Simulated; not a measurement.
fac-Ir(salicylaldiminate)3 (C21H18IrN3O3), 46 atoms. Hardware: 4 threads of AMD EPYC 7R13 on a shared host and a share (37 GiB) of an NVIDIA H100 80GB HBM3.

In the def2 sets Ir takes a core potential; there is no spin–orbit coupling. Correlated methods freeze 27 core orbitals; core or outer-core shells of Ir are correlated, in sets that lack core-valence functions. Single mean-field runs in def2-SVP, def2-TZVP are fitted with def2-universal-jkfit.

How many basis functions does each of these runs have, and roughly what does it cost? PBE0-D4/def2-SVP, charge 0 singlet, energy, from earlier orbitals; LC-ωPBE/def2-TZVP, charge 0 singlet, energy, from earlier orbitals; PBE-D4/def2-TZVP, charge 0 singlet, energy and forces, from earlier orbitals; r2SCAN-D4/def2-TZVP, charge 0 singlet, energy, from earlier orbitals; PBE0-D4/def2-TZVP, charge 0 singlet, energy, from earlier orbitals; PBE-D4/def2-SVP, charge 0 singlet, relaxation, 8 steps; MP2/def2-SVP, charge 0 singlet, energy, from earlier orbitals; PBE-D4/def2-SVP, charge 0 singlet, energy, from earlier orbitals.

Other jobs shared the machine, so times can vary by a factor of up to 3.

| run | functions | fitting or Cholesky vectors | wall time | peak host memory (GiB) |
| --- | --- | --- | --- | --- |
| PBE-D4/def2-SVP, charge 0 singlet, energy, from earlier orbitals | 500 | 2588 | 4.4 s | 0.99 |
| PBE0-D4/def2-SVP, charge 0 singlet, energy, from earlier orbitals | 500 | 2588 | 4.7 s | 0.98 |
| MP2/def2-SVP, charge 0 singlet, energy, from earlier orbitals | 500 | 5135 | 7.5 s | 1.3 |
| LC-ωPBE/def2-TZVP, charge 0 singlet, energy, from earlier orbitals | 985 | 2588 | 10 s | 1.2 |
| r2SCAN-D4/def2-TZVP, charge 0 singlet, energy, from earlier orbitals | 985 | 2588 | 11 s | 1.2 |
| PBE-D4/def2-TZVP, charge 0 singlet, energy and forces, from earlier orbitals | 985 | 2588 | 13 s | 1.2 |
| PBE0-D4/def2-TZVP, charge 0 singlet, energy, from earlier orbitals | 985 | 2588 | 14 s | 1.2 |
| PBE-D4/def2-SVP, charge 0 singlet, relaxation, 8 steps | 500 | 2588 | 30 s | 1.1 |
